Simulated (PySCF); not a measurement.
Run record for N-acetylpyrrolidine (`CC(=O)N1CCCC1`): PBE0/def2-SVPD, TDA, 12 singlets.

Method: TDA PBE0/def2-SVPD, vertical, gas phase, core orbitals frozen in the response (PySCF 2.14.0, density-fitted response routines). Geometry: GFN2-xTB. The input is one job of a driver script: a line of settings, then coordinates in Å.

Command:
```bash
OMP_NUM_THREADS=1 python probes_run.py task.json out
```

Input:
```
{"job": {"kind": "uv", "xc": "PBE0", "basis": "def2-SVPD", "nstates": 12, "ntriplets": 0, "tda": true}, "charge": 0, "multiplicity": 1}
C      2.558086     0.655645    -0.039533
C      1.642871    -0.532111     0.171709
O      2.052447    -1.646725     0.436685
N      0.324048    -0.275248     0.051734
C     -0.659431    -1.337278     0.190538
C     -1.909350    -0.767522    -0.469437
C     -1.790447     0.723759    -0.159657
C     -0.290935     0.986294    -0.305876
H      2.374136     1.414018     0.718486
H      3.587876     0.319550     0.037941
H      2.393265     1.096106    -1.020198
H     -0.830302    -1.546078     1.253016
H     -0.283895    -2.248618    -0.278358
H     -2.822429    -1.208647    -0.076748
H     -1.876045    -0.931493    -1.547042
H     -2.383643     1.345106    -0.827144
H     -2.104120     0.915677     0.866877
H      0.051676     1.794053     0.346576
H     -0.043613     1.252763    -1.341868
```

Task: Predict the output.

Result: 
```
coarse grid: 15488 points
cycle   1  E = -364.3896053695  dE =  1.167e+00  |g| = 8.207e-01  |ddm| = 6.439e+00
cycle   2  E = -363.8936051503  dE =  4.960e-01  |g| = 1.765e+00  |ddm| = 4.017e+00
cycle   3  E = -364.5270563908  dE = -6.335e-01  |g| = 1.828e-01  |ddm| = 3.210e+00
cycle   4  E = -364.5337602770  dE = -6.704e-03  |g| = 8.288e-02  |ddm| = 3.453e-01
cycle   5  E = -364.5352097064  dE = -1.449e-03  |g| = 2.303e-02  |ddm| = 1.605e-01
cycle   6  E = -364.5353217631  dE = -1.121e-04  |g| = 5.705e-03  |ddm| = 4.427e-02
cycle   7  E = -364.5353285640  dE = -6.801e-06  |g| = 1.093e-03  |ddm| = 1.022e-02
final grid: 148544 points
cycle   8  E = -364.5923333254  dE = -5.520e-05  |g| = 1.269e-02  |ddm| = 2.006e-01
cycle   9  E = -364.5922558076  dE =  7.752e-05  |g| = 2.323e-02  |ddm| = 4.573e-02
cycle  10  E = -364.5923674262  dE = -1.116e-04  |g| = 3.100e-03  |ddm| = 2.807e-02
cycle  11  E = -364.5923694796  dE = -2.053e-06  |g| = 2.918e-04  |ddm| = 4.197e-03
cycle  12  E = -364.5923694970  dE = -1.741e-08  |g| = 1.136e-04  |ddm| = 1.054e-03
cycle  13  E = -364.5923694999  dE = -2.939e-09  |g| = 3.513e-05  |ddm| = 2.865e-04
cycle  14  E = -364.5923695003  dE = -3.164e-10  |g| = 4.062e-06  |ddm| = 8.604e-05
converged SCF energy = -364.5923695003

Static polarisability (au): isotropic 80.253, principal 63.103 82.278 95.376

Singlet excitations
state   eV       nm        f      main configurations
  1   5.7551    215.4   0.00150   H-1->L+1 0.88
  2   6.0840    203.8   0.01536   H->L 0.97
  3   6.4819    191.3   0.01561   H-1->L 0.94
  4   6.9098    179.4   0.09592   H->L+1 0.57, H->L+2 0.30
  5   7.0228    176.5   0.06879   H->L+2 0.65, H->L+1 0.17, H->L+4 0.08
  6   7.1959    172.3   0.00327   H->L+3 0.91
  7   7.3038    169.8   0.01639   H-1->L+2 0.60, H->L+4 0.32
  8   7.4151    167.2   0.09560   H->L+4 0.42, H-1->L+2 0.21, H->L+1 0.12
  9   7.5943    163.3   0.03720   H-1->L+3 0.81
 10   7.6321    162.5   0.01374   H-1->L+4 0.90
 11   7.8553    157.8   0.00586   H->L+5 0.83, H->L+6 0.11
 12   7.9745    155.5   0.00760   H->L+6 0.76, H->L+5 0.13
```

The SCF starts on a coarse grid where the log names one; the energy can jump when the final grid takes over, and dE then counts from the start density on the new grid. H and L stand for HOMO and LUMO; the number after each pair is its weight.

Task: How does the lowest singlet excitation compare with the HOMO–LUMO gap?

Result: HOMO -6.84 eV and LUMO 0.38 eV give a gap of 7.22 eV; S1 at 5.76 eV lies 1.46 eV below it.

Task: Give the mean polarisability as a volume in Å³, and the ratio of the largest to the smallest principal value.

Result: 80.253 au × 0.148185 = 11.89 Å³; 95.376/63.103 = 1.51.

In short: SCF converged in 14 cycles with 251 basis and 867 fitting functions; HOMO -6.84 eV, LUMO 0.38 eV; lowest singlet 5.76 eV; mean polarisability 80.3 au.

The run took 42 s of wall time on one thread of an Arm Neoverse V2, on a shared host, and the process peaked at 0.99 GiB of memory.

One conformer stands for the species.
